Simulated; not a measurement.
Results at the PBE0-D4/def2-TZVP geometry: HOMO–LUMO gap (PBE0/def2-TZVPP) 7.41 eV; HOMO energy (PBE/def2-TZVPP) -6.68 eV; LUMO energy (ωB97M-V/def2-TZVPP) 1.60 eV.

Each molecule was computed in one conformer, which needn't be the lowest.

(1) Which molecule gave them?
A. `CO[SiH2]Cl`
B. `C[Si](C)(F)C#N`
C. `C=C[Si](O)(O)C=C`
D. `C#C[SiH](OC)OC`

Results:

(1) C. The others give `C[Si](C)(F)C#N`: 8.79, -8.01, 1.50; `CO[SiH2]Cl`: 9.15, -7.14, 2.22; `C#C[SiH](OC)OC`: 8.11, -6.77, 1.82.

Wall times of runs on species here: PBE0-D4/def2-TZVP vibrational analysis (2 runs), 2 to 3.7 min each. They ran on 2 to 4 threads of Arm Neoverse V1 (where recorded). Some shared hosts; development build.
